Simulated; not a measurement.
Reactions of CH$_{6}$BSb, SMILES `C[BH][SbH2]`.

Isolated molecules relaxed with PBE0-D4/def2-TZVP; ΔE leaves out vibrations. CCSD(T)/CBS adds triple-zeta CCSD(T) − MP2 to the extrapolated MP2 energy (def2 sets, frozen cores). This one scheme is used for every species. def2 core potentials past Kr. For I, Sb outer-core shells are correlated without core-valence functions, which leaves a few kJ/mol of doubt a bond. Each species was taken in one conformer, which may not be the lowest.

```json
{"reaction": "`C[BH][SbH2]` + `CCN` → `CC[NH][SbH2]` + `BC`", "CCSD/CBS(def2) (kcal/mol)": "7.5", "CCSD(T)/CBS(def2) (kcal/mol)": "7.3"}
{"reaction": "`C[BH][SbH2]` + HI → `CBI` + `[SbH3]`", "CCSD/CBS(def2) (kcal/mol)": "-16.0", "CCSD(T)/CBS(def2) (kcal/mol)": "-16.2"}
{"reaction": "`C[BH][SbH2]` + `C[SiH2]O` → `C[SiH](O)[SbH2]` + `BC`", "CCSD/CBS(def2) (kcal/mol)": "-3.9", "CCSD(T)/CBS(def2) (kcal/mol)": "-3.9"}
{"reaction": "`C[BH][SbH2]` + `O[SiH2][SiH3]` → `CBO[SiH2][SiH3]` + `[SbH3]`", "CCSD/CBS(def2) (kcal/mol)": "-30.6", "CCSD(T)/CBS(def2) (kcal/mol)": "-30.3"}
{"reaction": "`C[BH][SbH2]` + `NC[SiH3]` → `N[CH]([SiH3])[SbH2]` + `BC`", "CCSD/CBS(def2) (kcal/mol)": "9.5", "CCSD(T)/CBS(def2) (kcal/mol)": "8.8"}
{"reaction": "`C[BH][SbH2]` + `O[SiH2]F` → `CBO[SiH2]F` + `[SbH3]`", "CCSD/CBS(def2) (kcal/mol)": "-30.1", "CCSD(T)/CBS(def2) (kcal/mol)": "-29.6"}
{"reaction": "`C[BH][SbH2]` + `C=N` → `C=NBC` + `[SbH3]`", "CCSD/CBS(def2) (kcal/mol)": "-22.5", "CCSD(T)/CBS(def2) (kcal/mol)": "-22.7"}
```

Largest T1 diagnostic: 0.014, for `C=NBC`.

Wall-clock times of runs on species here (2 to 14 atoms): PBE0-D4/def2-TZVP relaxation (17 runs), 1.9 s to 3.9 min each; PBE0-D4/def2-TZVP vibrational analysis (13 runs), 3.5 s to 4.1 min each. They ran on 2 to 4 threads of various AMD EPYC, Arm Neoverse and Intel Xeon processors (where recorded). Some hosts were shared with other jobs. The program was a development build.
